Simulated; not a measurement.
Fractional charge and spin in the 6p shell of radium: the spin-up occupation runs from 2 to 3 and the spin-down occupation from 2 to 3; the fullest corner is Ra2+, [Hg] 6p(up 3, down 3). All-electron calculation, scalar-relativistic Kohn-Sham, BLYP, spin-polarised, spherical densities, finite nucleus; Fermi nuclear charge, rms radius of each element as measured or else 0.836 A^(1/3) + 0.57 fm. Program: a radial shooting solver on a logarithmic mesh with Libxc functionals. Energy (eV) minus the two flat planes that join the four corners (they meet along the diagonal where the two added fractions sum to one electron); zero is where a piecewise linear energy would lie.

down \ up,2,2.5,3
2,0.000,-1.324,0.000
2.5,-1.324,0.177,-1.253
3,0.000,-1.253,0.000

Corners above the fullest one (they belong to Ra3+ and the next ion): (up 3, down 2) 33.411 eV, (up 2, down 3) 33.411 eV, (up 2, down 2) 77.837 eV. With half an added electron in each spin the energy lies 0.177 eV from the planes, and with half an added electron in spin up alone -1.324 eV. The planes are only a guide here: the flat-plane condition holds for ground states with one frontier orbital, while this shell is degenerate and averaged over m.

Cost: 6 timed runs behind this took 0.26 to 4.1 s of wall time each (median 0.28 s), on one thread (processor not recorded).
